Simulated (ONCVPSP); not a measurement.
# uranium (U): one change to an ONCV potential, before and after

ONCVPSP 4.0.1 input, shortened (lines: element, Z, core and valence counts, functional; n l f; lmax; l rc ep ncon nbas qcut; lloc lpopt rc5 dvloc0; l nproj debl; icmod fcfact rcfact), PBE, scalar-relativistic:

```
  U 92.00   13    5        4      upf
    1    0    2.00
    2    0    2.00
    2    1    6.00
    3    0    2.00
    3    1    6.00
    3    2   10.00
    4    0    2.00
    4    1    6.00
    4    2   10.00
    4    3   14.00
    5    0    2.00
    5    1    6.00
    5    2   10.00
    5    3    3.00
    6    0    2.00
    6    1    6.00
    6    2    1.00
    7    0    2.00
    3
    0    2.40    0.00    3    7    6.10
    1    2.30    0.00    5    8    5.30
    2    3.90    0.00    4    9    3.60
    3    1.80    0.00    4    9    9.70
    4    5    1.55   -1.00
    0    2    3.70
    1    2    0.50
    2    2    3.60
    3    2    0.50
    1    0.70    0.00
```

In the p channel the program set the typed energies aside and used -0.854, 0.250 Ha.

All-electron outer shells of the reference configuration (PBE, scalar-relativistic, ld1.x):

```tsv
shell	level (eV)	outermost node (bohr)	outermost maximum (bohr)
5d	-98.98	0.43	0.80
6s	-47.86	0.78	1.35
6p	-23.24	0.89	1.61
7s	-4.23	1.75	3.50
5f	-3.34	0.44	1.05
6d	-2.33	1.07	2.41
```

Change: s: qcut 4.4; p: qcut 3.8; d: qcut 2.6; f: qcut 6.9.

Cutoffs: the cutoffs (Ha) at which the residual kinetic energy of the hardest occupied pseudo-wave falls to 1 and 0.1 mHa per electron; they do not see the model core or the augmentation charge, which bear on the density cutoff. Errors are all-electron minus pseudo energies relative to the spin-unpolarised reference configuration.

Q: How do hardness, ghosts and transferability respond?

A: The potential gets harder (36 Ha and 40 Ha → 68 Ha and 108 Ha); both files keep a bound ghost (s); the lowest positive-energy flag moves from p at 90.6 eV to d at 52.9 eV; of the 3 tests that both files solve, the error grows in 3 and shrinks in 0 by more than 15 % and 0.3 meV (median size 15.5 → 54.4 meV).

```tsv
quantity	base	changed
cutoff, loose	36 Ha	68 Ha
cutoff, tight	40 Ha	108 Ha
loose cutoff by channel	s 12 Ha, p 12 Ha, d 4.2 Ha, f 36 Ha	s 6.8 Ha, p 29 Ha, d 3.9 Ha, f 68 Ha
bound ghosts	s	s
GHOST(+) flags under 300 eV	p at 90.6 eV, d at 169.6 eV	d at 52.9 eV, p at 89.9 eV
tests with a reliable result	3 of 4	3 of 4
error for 5f3 6s2 6p6 6d1 7s1, meV [ΔE 6.71 eV]	-4.6	-19
error for 5f3 6s2 6p6 6d1 7s0, meV [ΔE 18.75 eV]	-16	-98
error for 5f2 6s2 6p6 6d2 7s2, meV [ΔE 2.15 eV]	-19	-54
s: phases at 2.43 bohr within 0.05 rad from the reference energy up to (Ha; the scan ends near 5)	4.8	4.4
p: phases at 2.33 bohr within 0.05 rad from the reference energy up to (Ha; the scan ends near 5)	1.9	1.8
d: phases at 3.97 bohr within 0.05 rad from the reference energy up to (Ha; the scan ends near 5)	0.5	0.1
f: phases at 1.82 bohr within 0.05 rad from the reference energy up to (Ha; the scan ends near 5)	to the end of the scan	to the end of the scan
rms error of d²Exc/dni dnj with the model core, mHa	0.83	1.70
```

 A true bound ghost makes a file unfit for plane-wave use even where its test errors are small: the radial tests pick states by their node count and pass the ghost by.

The phases are scanned on a grid, which can step over a narrow ghost, so a range of agreement may be shorter than given.

Two timed runs behind this needed 7.5 s of wall time each, on one thread (processor not recorded).
